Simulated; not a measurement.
Initial-state core-level shifts of the protactinium ion Pa2+ when its valence configuration changes from [Rn] 5f2 6d1. All-electron calculation, Dirac Kohn-Sham, PBE, spin-unpolarised, spherical densities, finite nucleus; open shells fill j = l - 1/2 first; Fermi nuclear charge, rms radius 5.6995 fm. Program: a radial shooting solver on a logarithmic mesh with Libxc functionals. Shifts are changes of the shell-averaged eigenvalues in eV (positive: less bound); the change of the density at the nucleus, which sets a Mossbauer isomer shift, is in e/bohr^3, on a base of 5.723e+06.

\begin{tabular}{lrrrrr}
valence & 3s & 5s & 5p & 5d & density at nucleus \\ \hline
6d1 7p2 & -16.260 & -15.722 & -15.431 & -14.764 & +283.7 \\
5f1.5 6d1.5 & -2.389 & -2.326 & -2.271 & -2.134 & +41.8 \\
5f2.5 6d0.5 & +2.221 & +2.179 & +2.133 & +2.013 & -38.2 \\
5f1 6d1 7p1 & -7.697 & -7.503 & -7.381 & -7.092 & +128.1 \\
5f0.5 6d2.5 & -7.601 & -7.337 & -7.147 & -6.686 & +135.3 \\
5f1.5 6d1 7s0.5 & -3.276 & -3.197 & -3.143 & -3.012 & +154.9 \\
5f2 7p1 & -2.599 & -2.571 & -2.572 & -2.585 & +36.2 \\
5f1 6d0.5 7s0.5 7p1 & -8.670 & -8.452 & -8.328 & -8.042 & +253.5 \\
5f1.5 7s0.5 7p1 & -6.013 & -5.893 & -5.837 & -5.712 & +201.2 \\
\end{tabular}

Time and hardware: 10 timed runs behind this needed 0.15 to 0.16 s of wall time each (median 0.16 s), on one thread (processor not recorded).
